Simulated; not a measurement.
`CS[Si]O[SiH3]` + `C[O][Sn][OH]` → `O[Si]O[SiH3]` + `C[O][Sn][S]C`  (redistribution)

Program: an electronic-structure code. Geometries: PBE0-D4/def2-TZVP. ΔE: electronic, gas phase. CCSD(T)/CBS adds triple-zeta CCSD(T) − MP2 to the extrapolated MP2 energy (def2 sets, frozen cores). This one scheme is used for every species. Functionals use def2-TZVPP. def2 core potentials past Kr. For Sn outer-core shells are correlated without core-valence functions, which leaves a few kJ/mol of doubt a bond. One conformer a species, not always the lowest.

`CS[Si]O[SiH3]`:

Cartesian coordinates in Å:
```
C 1.997 -0.926 -0.387
S 1.644 -0.020 -1.915
Si -0.257 0.939 -1.710
O -0.708 0.480 -0.186
Si -1.952 0.673 0.875
H 1.188 -0.789 0.328
H 2.930 -0.550 0.032
H 2.107 -1.983 -0.625
H -2.525 -0.660 1.181
H -3.001 1.548 0.290
H -1.424 1.287 2.117
```

`C[O][Sn][OH]`:

```xyz
8

C     0.125   -0.969   -0.388
O     1.192   -0.063   -0.371
Sn    1.168    1.798    0.310
O    -0.724    1.871    0.890
H    -0.721   -0.609   -0.990
H     0.462   -1.913   -0.830
H    -0.249   -1.194    0.620
H    -1.254    1.080    0.758
```

`O[Si]O[SiH3]`:

Cartesian coordinates in Å:
```
O 0.546 2.440 1.223
Si -0.695 1.384 1.010
O 0.037 0.204 0.109
Si -0.261 -1.239 -0.627
H 1.400 2.225 0.833
H 0.003 -1.099 -2.080
H -1.673 -1.650 -0.417
H 0.644 -2.265 -0.053
```

`C[O][Sn][S]C`:

```xyz
11

C    -1.435    0.816    0.092
O    -1.294    0.465   -1.256
Sn    0.276    0.409   -2.456
S     2.069   -0.160   -0.901
C     1.317   -0.943    0.555
H    -2.204    1.591    0.187
H    -1.757   -0.046    0.688
H    -0.509    1.206    0.532
H     1.289   -0.245    1.390
H     1.941   -1.796    0.823
H     0.309   -1.297    0.345
```

CCSD(T)/CBS gives -62.9 kJ/mol.

Question: Another level gave -57.7 kJ/mol. Which?
A. BLYP-D4/def2-TZVPP
B. CAM-B3LYP/def2-TZVPP
C. BHLYP-D4/def2-TZVPP
D. HF/def2-TZVPP

Answer: A. BLYP-D4 -57.7, CAM-B3LYP -64.0, BHLYP-D4 -70.8, HF/def2-TZVPP -75.2 kJ/mol.

Largest T1 diagnostic among the species: 0.017.

From BLYP to BHLYP (50 % exact exchange), in def2-TZVPP and without D4, ΔE moves by −12.1 kJ/mol. At CCSD(T), def2-SVP lies +3.2 kJ/mol from the extrapolated value and def2-TZVPP −1.2 kJ/mol. Leaving LDA and LC-ωPBE aside and taking each functional with its dispersion term where it has one, the values, not all of them listed here, spread over 19.7 kJ/mol, from BHLYP-D4 to revPBE-D4. LDA lies −6.6 kJ/mol from PBE without D4.

CCSD(T)/CBS has its own doubt, a few kJ/mol and more with outer-core shells, so smaller differences from it don't rank the levels.

Wall-clock times of runs on species here (8 to 11 atoms): revPBE-D4/def2-TZVPP single point (4 runs), 1.6 to 4.7 s each on 2 to 4 threads; PBE-D4/def2-TZVPP single point (4 runs), 2.2 to 6.5 s each on 2 to 4 threads; PBE0-D4/def2-TZVPP single point (4 runs), 2.7 to 7 s each on 2 to 4 threads; BHLYP-D4/def2-TZVPP single point (4 runs), 2.9 to 6.5 s each on 2 to 4 threads; CCSD(T)/def2-TZVPP single point (4 runs), 3 s to 1.7 min each on 2 to 4 threads, plus one NVIDIA H100 GPU for 3 of the runs; PBE0-D4/def2-TZVP vibrational analysis (3 runs), 83 s to 2.1 min each on 2 to 4 threads. They ran on AMD EPYC 7R13 or Intel Xeon Platinum 8488C (where recorded). Some hosts and some GPUs were shared, so the times are rough. The program was a development build.
